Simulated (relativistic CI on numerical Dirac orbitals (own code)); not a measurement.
## Electric-dipole lines of Fr II

These numbers are calculated, not measured: Dirac-Coulomb-Breit CI, KLI orbitals optimised for each configuration, QED by a radiative potential, valence Slater integrals scaled by 0.85, P86 correlation energy added to each configuration (own radial code, finite nucleus).

CI space (outside the closed core [Xe] 4f14 5d10): 6s2.6p6, 6s2.6p5.6d, 6s2.6p5.7s, 6s2.6p5.7p, 6s2.6p5.8s, 6s2.6p5.7d, 6s2.6p5.5f, 6s2.6p5.8p, 6s2.6p5.9s, 6s2.6p5.6f, 6s2.6p5.8d, 6s2.6p5.9p, 6s2.6p5.5g, 6s2.6p5.7f, 6s.6p6.6d. Double excitations out of closed p, d and f shells are left out; levels of such configurations are missing from the list, as are those of other unlisted configurations, and high levels can miss mixing partners.

| λ vac (nm) | Lower | Upper | A (s⁻¹) | E lower (cm⁻¹) | E upper (cm⁻¹) |
| --- | --- | --- | --- | --- | --- |
| 55.755 | 6s2.6p6 1S_0 [1] | 6s2.6p5.7d 3D°_1 [99] | 1.04e+10 | 0.0 | 179355.4 |
| 63.192 | 6s2.6p6 1S_0 [1] | 6s2.6p5.6d 1P°_1 [91] | 2.36e+10 | 0.0 | 158248.2 |
| 68.045 | 6s2.6p6 1S_0 [1] | 6s2.6p5.8d 1P°_1 [49] | 1.69e+09 | 0.0 | 146961.0 |
| 87.192 | 6s2.6p6 1S_0 [1] | 6s2.6p5.6d 3D°_1 [15] | 6.65e+09 | 0.0 | 114688.9 |
| 108.93 | 6s2.6p6 1S_0 [1] | 6s2.6p5.7s 1P°_1 [3] | 6.30e+08 | 0.0 | 91800.6 |
| 210.00 | 6s2.6p5.6d 3F°_4 [6] | 6s2.6p5.6f 3G_5 [58] | 3.31e+08 | 101144.9 | 148765.0 |
| 215.10 | 6s2.6p5.6d 3F°_3 [8] | 6s2.6p5.6f 3G_4 [62] | 3.20e+08 | 102917.7 | 149406.7 |
| 288.08 | 6s2.6p5.7p 3D_3 [13] | 6s2.6p5.8d 3F°_4 [53] | 7.03e+07 | 113681.2 | 148393.4 |
| 391.15 | 6s2.6p5.7s 3P°_2 [2] | 6s2.6p5.7p 3P_2 [16] | 9.21e+07 | 89713.5 | 115279.3 |
| 399.48 | 6s2.6p5.7p 3S_1 [11] | 6s2.6p5.7d 3P°_1 [23] | 1.40e+08 | 109651.3 | 134683.7 |
| 403.74 | 6s2.6p5.7p 3D_2 [12] | 6s2.6p5.7d 3F°_3 [25] | 1.68e+08 | 110592.0 | 135360.2 |
| 417.23 | 6s2.6p5.7s 3P°_2 [2] | 6s2.6p5.7p 3D_3 [13] | 2.01e+08 | 89713.5 | 113681.2 |
| 425.92 | 6s2.6p5.7s 1P°_1 [3] | 6s2.6p5.7p 3P_2 [16] | 5.54e+07 | 91800.6 | 115279.3 |
| 442.33 | 6s2.6p5.7s 3P°_1 [21] | 6s2.6p5.7p 3D_2 [86] | 1.00e+08 | 132436.5 | 155043.9 |
| 445.97 | 6s2.6p5.7s 1P°_1 [3] | 6s2.6p5.7p 1P_1 [14] | 1.79e+08 | 91800.6 | 114223.4 |
| 459.99 | 6s2.6p5.7p 1P_1 [14] | 6s2.6p5.7d 1D°_2 [27] | 1.10e+08 | 114223.4 | 135962.9 |
| 460.87 | 6s2.6p5.7p 3D_3 [13] | 6s2.6p5.7d 3F°_4 [26] | 1.86e+08 | 113681.2 | 135379.2 |
| 467.64 | 6s2.6p5.7p 3P_2 [16] | 6s2.6p5.7d 3D°_3 [28] | 1.39e+08 | 115279.3 | 136663.5 |
| 478.96 | 6s2.6p5.7s 3P°_2 [2] | 6s2.6p5.7p 3D_2 [12] | 4.88e+07 | 89713.5 | 110592.0 |
| 482.93 | 6s2.6p5.7p 3S_1 [11] | 6s2.6p5.8s 3P°_2 [18] | 4.92e+07 | 109651.3 | 130358.1 |
| 498.47 | 6s2.6p5.7p 3P_2 [16] | 6s2.6p5.7d 3P°_2 [24] | 8.74e+07 | 115279.3 | 135340.6 |
| 501.56 | 6s2.6p5.7s 3P°_2 [2] | 6s2.6p5.7p 3S_1 [11] | 1.43e+08 | 89713.5 | 109651.3 |
| 532.16 | 6s2.6p5.7s 1P°_1 [3] | 6s2.6p5.7p 3D_2 [12] | 6.35e+07 | 91800.6 | 110592.0 |
| 599.63 | 6s2.6p5.7p 3D_3 [13] | 6s2.6p5.8s 3P°_2 [18] | 8.05e+07 | 113681.2 | 130358.1 |
| 603.92 | 6s2.6p5.7p 1P_1 [14] | 6s2.6p5.8s 1P°_1 [19] | 5.11e+07 | 114223.4 | 130781.8 |
| 711.92 | 6s2.6p5.7d 3F°_3 [25] | 6s2.6p5.6f 3G_4 [62] | 2.96e+07 | 135360.2 | 149406.7 |
| 747.06 | 6s2.6p5.7d 3F°_4 [26] | 6s2.6p5.6f 3G_5 [58] | 4.12e+07 | 135379.2 | 148765.0 |
| 756.28 | 6s2.6p5.7d 3D°_3 [28] | 6s2.6p5.6f 3F_4 [64] | 2.99e+07 | 136663.5 | 149886.1 |
| 780.66 | 6s2.6p5.6d 3P°_2 [7] | 6s2.6p5.7p 3P_2 [16] | 1.77e+07 | 102469.6 | 115279.3 |
| 962.31 | 6s2.6p5.8p 3D_2 [34] | 6s2.6p5.8d 3F°_3 [54] | 2.46e+07 | 138069.5 | 148461.1 |

Terms are leading LS components. Brackets give the number of a level in order of energy, since labels repeat. The list gives strong lines, with weight on those to low levels, without lines whose two gauges differ by over a factor of 2.5, among the lowest 105 of 131 levels, so that lines to higher ones, which can be the strongest, are missing, and without lines across small gaps between configurations, and without 57 lines that miss the measured interval by over 3.5 %, start from a term whose rates miss tabulated ones by over 60 %, have gauges far apart or, lacking measured levels, span too small a gap for the errors found; lines with a level outside our table were not tested and can miss by more. Levels whose partners in the same complex of configurations lie outside the list can be far off, and so can their lines. Rates are taken at the computed energies, electric ones in the length gauge.

For a near-neutral ion this model can misplace configurations by up to about 10,000 cm⁻¹ (more where the count of f electrons changes) and terms by 10 to 25 % of their spread. Rates follow the energies as ν³ (E1, M1) or ν⁵ (E2), so they and the lifetimes can be off by large factors. The fine structure of a lone outer electron comes out too small, for d and f at times inverted, and misplaced configurations move strength between like terms.

LS names give the leading component of a level, which can be under half, so a name can repeat, a term be missing and a line seem to break the LS rules.

Run time: the run behind this took 2.2 s of wall time on one thread of Arm Neoverse V2. The host was shared, so the time is rough.
